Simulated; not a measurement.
The chlorine ion Cl+, 16 electrons, occupied as [Ne] 3s2 3p3 4s1 (not the ground configuration). Method: scalar-relativistic Kohn-Sham, PBE, spin-polarised, spherical densities, finite nucleus; open shells are filled with parallel spins first; Fermi nuclear charge, rms radius 3.3654 fm; computed with a radial shooting solver on a logarithmic mesh with Libxc functionals.

Local quantities along the radius. ELF = 1/(1 + alpha^2) is the electron localisation function; alpha = (tau - tau_W)/tau_unif compares the Pauli kinetic energy density with that of the uniform gas (summed over spins); 4 pi r^2 rho is in e/bohr; s = |grad rho|/(2 (3 pi^2)^(1/3) rho^(4/3)) is the reduced gradient. tau is taken from the large components.

r (bohr),ELF,alpha,4 pi r^2 rho,s
0.003388,1.000,0.01097,0.4355,0.4320
0.004412,1.000,0.01134,0.7102,0.4255
0.005745,1.000,0.01193,1.146,0.4230
0.00754,1.000,0.01287,1.850,0.4246
0.009818,1.000,0.01423,2.891,0.4302
0.01278,1.000,0.01628,4.413,0.4405
0.01665,1.000,0.01946,6.537,0.4564
0.02185,0.999,0.02481,9.403,0.4804
0.02845,0.999,0.03384,12.71,0.5136
0.03705,0.997,0.05075,16.08,0.5601
0.04863,0.992,0.08738,18.78,0.6269
0.06332,0.971,0.1715,19.66,0.7137
0.08245,0.868,0.3902,18.32,0.8127
0.1082,0.518,0.9639,15.43,0.8575
0.1409,0.248,1.743,13.35,0.6842
0.1835,0.303,1.516,14.11,0.3760
0.2389,0.616,0.7903,17.28,0.2954
0.3136,0.825,0.4599,19.38,0.4113
0.4084,0.861,0.4020,16.82,0.6168
0.5318,0.720,0.6231,10.59,0.9224
0.698,0.196,2.028,5.103,1.127
0.9089,0.173,2.185,3.559,0.5027
1.184,0.747,0.5823,3.985,0.3910
1.553,0.873,0.3806,3.447,0.7346
2.023,0.660,0.7181,1.883,1.221
2.634,0.189,2.074,0.7735,1.544
3.43,0.285,1.585,0.4250,1.135
4.502,0.912,0.3113,0.2685,1.578
5.862,0.996,0.06372,0.1018,3.101
7.633,1.000,0.01505,0.01856,7.294
10.02,1.000,0.004048,0.001155,24.01

On this mesh the ELF has minima near r = 0.16, 0.79, 3.0 bohr, which separate the shells, and maxima near 0.41 (0.86), 1.6 (0.87).

Cost: the run behind this took 0.13 s on one thread (processor not recorded).
